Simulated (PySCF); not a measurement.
An unknown gives this computed stick spectrum. Method used: PySCF 2.14.0, density-fitted response routines, TDDFT CAM-B3LYP/def2-SVPD, vertical, gas phase, core orbitals frozen in the response. Geometries: GFN2-xTB, one conformer each.

| state | E (eV) | λ (nm) | f |
| --- | --- | --- | --- |
| S1 | 4.37 | 283.6 | 0.0000 |
| S2 | 6.93 | 178.9 | 0.0025 |
| S3 | 7.02 | 176.7 | 0.020 |
| S4 | 7.53 | 164.6 | 0.015 |
| S5 | 7.70 | 161.1 | 0.028 |
| S6 | 7.75 | 160.0 | 0.027 |
| S7 | 7.96 | 155.8 | 0.023 |
| S8 | 8.03 | 154.5 | 0.018 |

Triplets computed (Tamm–Dancoff): 3.81, 6.04, 6.71 eV.

**Question.** Which candidate is it? All have the formula C6H10O2.
A. `C1O[C@H](OC)CCC=1`
B. `C[C@@H]1CCCOC1=O`
C. `O=C1CCC(O)CC1`

**Answer.** C. Its S1, at 4.37 eV, is the lowest among the candidates; the nearest of the others has S1 at 5.60 eV. S1 is HOMO→LUMO (59%), HOMO→LUMO+1 (36%). Löwdin shares by element: HOMO oxygen 56% or more, carbon 33% or more; LUMO oxygen 27%, carbon 24% or more (atoms not listed hold the other 48%). At the same level the other candidates give, for their lowest levels:
- `C[C@@H]1CCCOC1=O`: 5.60 eV (f 0.000); 7.61 eV (f 0.068); 7.75 eV (f 0.044); 7.94 eV (f 0.008); 8.28 eV (f 0.007); T1 5.10 eV; HOMO -9.15, LUMO 0.84 eV
- `CO[C@@H]1CCC=CO1`: 6.19 eV (f 0.029); 6.63 eV (f 0.136); 7.18 eV (f 0.003); 7.33 eV (f 0.049); 7.51 eV (f 0.009); T1 4.32 eV; HOMO -7.82, LUMO 1.30 eV

Run times: 3 timed runs behind this (TDDFT CAM-B3LYP/def2-SVPD; inputs of 18 atoms) took 86 s to 1.7 min of wall time each, on one thread of Intel Xeon Platinum 8259CL (where recorded). Some hosts were shared with other jobs.
